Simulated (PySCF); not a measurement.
Intended: H7FSi3 (SMILES F[SiH2][SiH2][SiH3]), singlet, at a GFN2-xTB geometry, CASSCF(2,4)/6-31G in PySCF.

PySCF was given this input:
```python
from pyscf import gto, scf, mcscf
import numpy

mol = gto.M(
    atom='''
Si   -2.180140   -0.027563    0.342604
Si   -0.169878    1.089012    0.037958
Si    1.732140   -0.217762   -0.021528
F     1.299909   -1.605747   -0.735554
H    -2.149898   -0.858889    1.550337
H    -3.324689    0.877149    0.490161
H    -2.489636   -0.915006   -0.780509
H    -0.224735    1.906915   -1.188473
H     0.028917    2.095612    1.097528
H     2.249075   -0.677787    1.265189
H     2.862078    0.212115   -0.840723
''',
    basis='6-31g',
    charge=0,
    spin=0,
    verbose=3,
)

mf = scf.RHF(mol)
mf.kernel()
mc = mcscf.CASSCF(mf, 4, 3)
mc.fix_spin_(ss=0.0)
mc.kernel()
occ = numpy.linalg.eigvalsh(mc.fcisolver.make_rdm1(mc.ci, mc.ncas, mc.nelecas))[::-1]
ss = mc.fcisolver.spin_square(mc.ci, mc.ncas, mc.nelecas)[0]
print('natural occupations', occ.round(4), ' <S^2>', round(ss, 4))
```

Output, abridged:

```
converged SCF energy = -970.134411286872
Traceback (most recent call last):
  File "input.py", line 28, in <module>
  File "site-packages/pyscf/mcscf/mc1step.py", line 870, in kernel
  File "site-packages/pyscf/mcscf/casci.py", line 875, in check_sanity
  File "site-packages/pyscf/mcscf/casci.py", line 825, in ncore
AssertionError
```

Q: Why isn't this the intended calculation, and what should change?

A: The active electrons leave an odd number for the core. The run stops with an error: `AssertionError`. Mend: 2 active electrons.
```diff
 mf.kernel()
-mc = mcscf.CASSCF(mf, 4, 3)
+mc = mcscf.CASSCF(mf, 4, 2)
 mc.fix_spin_(ss=0.0)
```
The mended run converges to -970.14515 Eh.
